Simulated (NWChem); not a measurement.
```csv
,SMILES,formula,geometry optimised at
A,[Bi]([Br])([Br])[Cl],BiBr2Cl,PBE0/def2-SVP
B,[Br][CdH],CdHBr,PBE0/def2-SVP
C,[Cl][GeH]([Cl])[Br],GeHBrCl2,PBE-D3(BJ)/def2-SVP
D,C=C=CB(O)F,C3H4BFO,PBE0/def2-SVP
```

### Question
Rank by dipole moment, lowest first, as NWChem gives it at PBE/def2-SVP; def2 core potentials past Kr. Flexible species stand in one conformer each, which need not be the lowest.

### Answer
C (1.32 D), B (1.83 D), D (2.58 D), A (3.43 D)
